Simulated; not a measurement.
Program: an electronic-structure code. Geometries: PBE0-D4/def2-TZVP. ΔE: electronic, gas phase. CCSD(T)/CBS adds triple-zeta CCSD(T) − MP2 to the extrapolated MP2 energy (def2 sets, frozen cores). This one scheme is used for every species. DFT in def2-TZVPP. B3LYP here is the variant with VWN-RPA as its local correlation; programs differ in this. Each species was taken in one conformer, which may not be the lowest.

Reaction (formal exchange of groups at the Si–N bond): `C[SiH2][SiH](N)Cl` + `[AlH3]` → `C[SiH2][SiH]([AlH2])Cl` + NH₃

| level | ΔE (kJ/mol) | difference from CCSD(T)/CBS |
| --- | --- | --- |
| PBE-D4 | 34.7 | -15.9 |
| r2SCAN-D4 | 48.3 | -2.3 |
| PBE0-D4 | 39.7 | -10.9 |
| B3LYP-D4 | 53.6 | 3.0 |
| ωB97M-V | 59.9 | 9.3 |
| B2PLYP | 56.3 | 5.7 |
| PBE | 34.3 | -16.3 |
| r2SCAN | 48.3 | -2.3 |
| PBE0 | 39.7 | -10.9 |
| B3LYP | 53.1 | 2.5 |
| MP2/def2-TZVPP | 58.8 | 8.2 |
| SCS-MP2/def2-TZVPP | 60.6 | 10.0 |
| HF/def2-QZVPP | 68.9 | 18.3 |
| MP2/def2-QZVPP | 59.0 | 8.4 |
| MP2/CBS(def2) | 58.6 | 8.0 |
| CCSD/CBS(def2) | 52.8 | 2.2 |
| CCSD(T)/CBS | 50.6 | 0 |

Largest T1 diagnostic among the species: 0.011.

From PBE to PBE0 (25 % exact exchange), in def2-TZVPP and without D4, ΔE moves by +5.4 kJ/mol. In def2-TZVPP, CCSD(T) changes the Hartree–Fock value by −17.2 kJ/mol (the triples alone add −2.2 kJ/mol) and MP2 changes it by −9.1 kJ/mol.

CCSD(T)/CBS has its own doubt, a few kJ/mol and more with outer-core shells, so smaller differences from it don't rank the levels.

Wall-clock times of runs on species here (4 to 13 atoms): B97M-V/def2-TZVPP single point (3 runs), 1 to 9 s each; PBE0-D4/def2-TZVPP single point (4 runs), 0.35 to 9.5 s each; PBE0-D4/def2-TZVP vibrational analysis (3 runs), 6 s to 3.4 min each; CCSD(T)/def2-TZVPP single point (4 runs), 0.85 s to 22 min each. They ran on 2 to 4 threads of various AMD EPYC and Arm Neoverse processors (where recorded). Some hosts were shared with other jobs. The program was a development build.
